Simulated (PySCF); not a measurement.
## Electron correlation in Bi⁻ (bismuth, charge -1)

[Xe] 4f14 5d10 6s2 6p4, high-spin 3P determinant. Calculation: PySCF 2.14, in x2c-TZVPPall with one added diffuse shell each of s, p, d, f type (12s8p7d4f, 99 functions); the spin-free X2C one-electron Hamiltonian (Gaussian nucleus). Frozen: [Xe] 4f14 5d10; 6 electrons correlated.

| level | correlation energy (mhartree) |
| --- | --- |
| CCSD | -89.11 |
| (T) | -3.68 |
| CCSD(T) | -92.79 |

Diagnostics: T1 = 0.011, D1 = 0.0206, largest double amplitude 0.048.

Spin-orbit coupling is strong in this species (close to jj coupling), so the high-spin LS determinant is a model state, not a physical level.

Cost of the coupled-cluster step: roughly 3 core-seconds, for 6 correlated electrons.

Spin-orbit coupling is strong in this species, so the high-spin LS determinant is a model state.
